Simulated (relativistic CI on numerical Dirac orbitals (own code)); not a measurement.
## Sensitivity of the levels of Mt LXXXVI to α and to the nuclear radius

Calculated at this level of theory: Dirac-Coulomb-Breit CI, KLI orbitals optimised for each configuration, derivatives by finite differences, unscaled Slater integrals, QED left out (own radial code, finite nucleus).

Configurations in the expansion (outside the closed core [Ne]): 3s²3p⁶3d⁶, 3s²3p⁵3d⁷, 3s²3p⁴3d⁸, 3s3p⁶3d⁷, 3p⁶3d⁸, 3s3p⁵3d⁸, 3s²3p⁶3d⁵4s, 3s²3p⁶3d⁵4p. Levels of other configurations are missing.

With x = (α/α₀)² − 1 an excitation energy changes as ω = ω₀ + qx; K = 2q/ω₀ is the relative enhancement. Terms are leading LS components, so labels can repeat. The field-shift factor is F = δν/δ⟨r²⟩ for the transition from the lowest level.

Lowest level 3s²3p⁶3d⁶ ³F4.

| Level | ω₀ (cm⁻¹) | q (cm⁻¹) | F (GHz/fm²) |
| --- | --- | --- | --- |
| 3s²3p⁶3d⁶ ³P2 | 123924 | 28620 | 0.691 |
| 3s²3p⁶3d⁶ ³P0 | 414640 | 75170 | 26.1 |
| 3s²3p⁶3d⁶ ⁵D4 | 3403956 | 3.651e+06 | 792 |
| 3s²3p⁶3d⁶ ⁵D3 | 3414582 | 3.675e+06 | 792 |
| 3s²3p⁶3d⁶ ³H6 | 3475538 | 3.589e+06 | 793 |
| 3s²3p⁶3d⁶ ⁵D1 | 3490071 | 3.694e+06 | 797 |
| 3s²3p⁶3d⁶ ³G5 | 3490918 | 3.617e+06 | 792 |
| 3s²3p⁶3d⁶ ³F2 | 3613265 | 3.665e+06 | 792 |
| 3s²3p⁶3d⁶ ³D3 | 3629217 | 3.652e+06 | 797 |
| 3s²3p⁶3d⁶ ³P0 | 3742010 | 3.663e+06 | 799 |
| 3s²3p⁶3d⁶ ¹G4 | 3822438 | 3.658e+06 | 810 |
| 3s²3p⁶3d⁶ ³F3 | 3852972 | 3.675e+06 | 810 |
| 3s²3p⁶3d⁶ ³P1 | 3862065 | 3.711e+06 | 811 |

At this charge energies of transitions that change n are usually good to better than 1 %, and those within a shell (Δn = 0) to a few per cent.

Task: Which transition from the lowest level has the largest |K|?

Result: 3s²3p⁶3d⁶ ⁵D3 at 3414582 cm⁻¹, K = 2.15.
